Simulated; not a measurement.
Values are calculated unless marked as measured or tabulated.
Species: Np3+. Configuration: [Rn] 5f4. Code: a radial shooting solver on a logarithmic mesh with Libxc functionals. Model: scalar-relativistic Kohn-Sham, LDA (Slater exchange, Perdew-Wang correlation), spin-unpolarised, spherical densities, finite nucleus; Fermi nuclear charge, rms radius 5.7436 fm.

Unscreened Slater integrals over Kohn-Sham orbitals (hartree).

integral,value
"F0(5f,5f)",0.67698
"F2(5f,5f)",0.33398
"F4(5f,5f)",0.21650
"F6(5f,5f)",0.15829
"F0(5f,6p)",0.56836
"F2(5f,6p)",0.26202
"G2(5f,6p)",0.18550
"G4(5f,6p)",0.13532
"F0(5f,6s)",0.64530
"G3(5f,6s)",0.21416
"F0(5f,5d)",0.80566
"F2(5f,5d)",0.37260
"F4(5f,5d)",0.23706
"G1(5f,5d)",0.43479
"G3(5f,5d)",0.26765
"G5(5f,5d)",0.19060
"F0(6p,6p)",0.51530
"F2(6p,6p)",0.28271
"F0(6p,6s)",0.56095
"G1(6p,6s)",0.35059
"F0(6p,5d)",0.62767
"F2(6p,5d)",0.21001
"G1(6p,5d)",0.062348
"G3(6p,5d)",0.059474
"F0(6s,6s)",0.62831
"F0(6s,5d)",0.73912
"G2(6s,5d)",0.12897
"F0(5d,5d)",1.0429
"F2(5d,5d)",0.55227
"F4(5d,5d)",0.37612

Derived for the open shells (J is the average intra-shell exchange parameter used in DFT+U). 5f: F4/F2 = 0.648, F6/F2 = 0.474, J = (286 F2 + 195 F4 + 250 F6)/6435 = 0.02755 hartree.

The run behind this took 0.13 s (wall time) on one thread (processor not recorded).
